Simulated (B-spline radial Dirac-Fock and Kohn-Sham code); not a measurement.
# Pa⁴⁺ 5d3/2: cross section and angular parameters

System: Pa⁴⁺, configuration [Rn] 5f1; threshold 146.1 eV (orbital energy of the model). Method: Dirac-Hartree-Slater photoionisation with a Latter tail; cross sections with all multipoles, angular parameters from the dipole term and its interference with E2. Computed with a radial atomic solver.

For linearly polarised light dσ/dΩ = σ/(4π) [1 + β P₂(cos θ) + (δ + γ cos²θ) sin θ cos φ], with θ from the polarisation vector and φ the angle between the beam and the projection of the electron momentum on the plane normal to the polarisation.

| hν (eV) | σ (kb) | β | γ | δ |
| --- | --- | --- | --- | --- |
| 198 | 269 | 1.668 | -0.151 | 0.053 |
| 302 | 84.7 | -0.611 | 0.177 | -0.030 |
| 400 | 85.5 | -0.663 | -0.125 | 0.083 |
| 432 | 86.4 | -0.519 | -0.093 | 0.093 |
| 454 | 86.7 | -0.419 | -0.061 | 0.095 |
| 758 | 69.8 | 0.459 | 0.219 | 0.042 |
| 908 | 58.8 | 0.675 | 0.215 | 0.022 |
| 997 | 53.1 | 0.772 | 0.195 | 0.014 |
| 1000 | 52.9 | 0.774 | 0.194 | 0.014 |
| 1220 | 41.3 | 0.948 | 0.127 | 0.003 |
| 1230 | 40.8 | 0.955 | 0.124 | 0.003 |
| 1570 | 28.4 | 1.121 | 0.033 | 0.000 |
| 1620 | 27.0 | 1.139 | 0.022 | 0.000 |
| 1780 | 23.1 | 1.189 | -0.006 | 0.001 |
| 2000 | 18.9 | 1.244 | -0.031 | 0.005 |
| 2010 | 18.7 | 1.247 | -0.031 | 0.005 |
| 2530 | 12.2 | 1.333 | -0.040 | 0.014 |
| 2984.4 | ? | ? | ? | ? |
| 2990 | 8.69 | 1.378 | -0.008 | 0.023 |
| 4000 | 4.60 | 1.428 | 0.136 | 0.040 |
| 4650 | 3.22 | 1.440 | 0.252 | 0.050 |
| 6000 | 1.71 | 1.441 | 0.511 | 0.068 |
| 7350 | 1.00 | 1.425 | 0.767 | 0.085 |

Question: Give the values at Ag Lα (2984.4 eV).

Answer: σ = 8.73 kb, β = 1.378, γ = -0.008, δ = 0.023.
